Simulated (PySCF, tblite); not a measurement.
Parent: `[CH3:1][S:2][c:3]1[cH:4][cH:5][n:6][n:7][n:8]1` with C1–S2–C3–C4 180°, C4H5N3S.

The geometries are computed with GFN2-xTB (gas phase). One conformer each, not checked by frequencies here.

```
coordinate of the parent    value
                   C1–S2  1.813 Å
                   S2–C3  1.738 Å
                   C3–C4  1.402 Å
                   C4–C5  1.380 Å
                   C5–N6  1.334 Å
                   N6–N7  1.283 Å
                   N7–N8  1.289 Å
                   C3–N8  1.334 Å
                C1–S2–C3   100.3°
                S2–C3–C4   121.3°
                S2–C3–N8   118.2°
                C4–C3–N8   120.5°
                C3–C4–C5   114.7°
                C4–C5–N6   121.4°
                C5–N6–N7   120.1°
                N6–N7–N8   123.1°
                C3–N8–N7   120.3°
```

Question: How does the shared frame change in `[CH3:1][S:2][c:3]1[cH:4][c:5]([CH3:6])[n:7][n:8][n:9]1` with C1–S2–C3–C4 180°, C5H7N3S? Atoms pair as C1 = C1, S2 = S2, C3 = C3, C4 = C4, C5 = C5, N6 = N7, N7 = N8, N8 = N9 (parent first).

Answer: 
```tsv
parent	relative	value in the relative	change
C1–S2	C1–S2	1.812 Å	-0.001
S2–C3	S2–C3	1.741 Å	+0.003
C3–C4	C3–C4	1.396 Å	-0.006
C4–C5	C4–C5	1.387 Å	+0.007
C5–N6	C5–N7	1.340 Å	+0.006
N6–N7	N7–N8	1.282 Å	-0.001
N7–N8	N8–N9	1.288 Å	-0.001
C3–N8	C3–N9	1.335 Å	+0.001
C1–S2–C3	C1–S2–C3	100.3°	0.0
S2–C3–C4	S2–C3–C4	121.3°	0.0
S2–C3–N8	S2–C3–N9	118.0°	-0.2
C4–C3–N8	C4–C3–N9	120.7°	+0.2
C3–C4–C5	C3–C4–C5	115.4°	+0.7
C4–C5–N6	C4–C5–N7	120.0°	-1.4
C5–N6–N7	C5–N7–N8	120.8°	+0.7
N6–N7–N8	N7–N8–N9	123.2°	+0.1
C3–N8–N7	C3–N9–N8	119.9°	-0.4
```

Of the parent's bonds, C3–C4, C4–C5 and C5–N6 change most and about equally (-0.006 to +0.007 Å). Bonds of the relative outside the shared frame: C5–C6 1.490 Å. Point group Cs → Cs.

Question: How does the shared frame change in `[cH:1]1[cH:2][c:3]([CH:4]2[CH2:5][CH2:6]2)[n:7][n:8][n:9]1` with C2–C3–C4–C5 146°, C6H7N3? Atoms pair as C3 = C3, C4 = C2, C5 = C1, N6 = N9, N7 = N8, N8 = N7 (parent first).

Answer: 
| parent | relative | value in the relative | change |
| --- | --- | --- | --- |
| C3–C4 | C3–C2 | 1.399 Å | -0.003 |
| C4–C5 | C2–C1 | 1.383 Å | +0.003 |
| C5–N6 | C1–N9 | 1.329 Å | -0.005 |
| N6–N7 | N9–N8 | 1.289 Å | +0.006 |
| N7–N8 | N8–N7 | 1.285 Å | -0.004 |
| C3–N8 | C3–N7 | 1.338 Å | +0.004 |
| C4–C3–N8 | C2–C3–N7 | 119.4° | -1.1 |
| C3–C4–C5 | C3–C2–C1 | 115.4° | +0.7 |
| C4–C5–N6 | C2–C1–N9 | 121.3° | -0.1 |
| C5–N6–N7 | C1–N9–N8 | 119.9° | -0.2 |
| N6–N7–N8 | N9–N8–N7 | 122.9° | -0.2 |
| C3–N8–N7 | C3–N7–N8 | 121.1° | +0.8 |

Of the parent's bonds, C5–N6 and N6–N7 change most and about equally (-0.005 to +0.006 Å). Bonds of the relative outside the shared frame: C3–C4 1.463, C4–C5 1.512, C5–C6 1.484, C4–C6 1.512 Å. Point group Cs → Cs.

Question: How does the shared frame change in `[CH3:1][C:2]([CH3:3])([CH3:4])[c:5]1[cH:6][cH:7][n:8][n:9][n:10]1`, C7H11N3? Atoms pair as C3 = C5, C4 = C6, C5 = C7, N6 = N8, N7 = N9, N8 = N10 (parent first).

Answer: 
```csv
parent,relative,value in the relative,change
C3–C4,C5–C6,1.394 Å,-0.008
C4–C5,C6–C7,1.387 Å,+0.007
C5–N6,C7–N8,1.325 Å,-0.009
N6–N7,N8–N9,1.292 Å,+0.009
N7–N8,N9–N10,1.284 Å,-0.005
C3–N8,C5–N10,1.337 Å,+0.003
C4–C3–N8,C6–C5–N10,119.1°,-1.4
C3–C4–C5,C5–C6–C7,115.4°,+0.7
C4–C5–N6,C6–C7–N8,121.5°,+0.1
C5–N6–N7,C7–N8–N9,119.6°,-0.5
N6–N7–N8,N8–N9–N10,122.6°,-0.5
C3–N8–N7,C5–N10–N9,121.7°,+1.4
```

Of the parent's bonds, C3–C4, C5–N6 and N6–N7 change most and about equally (-0.009 to +0.009 Å). Bonds of the relative outside the shared frame: C1–C2 1.534, C2–C3 1.534, C2–C4 1.528, C2–C5 1.509 Å. Point group Cs → Cs.

Cost: 4 timed runs behind this (inputs of 13 to 21 atoms) needed 0.19 to 80 s of wall time each, on one thread of Arm Neoverse V2 or Intel Xeon Platinum 8488C (where recorded). Some hosts were shared, so the times are rough.
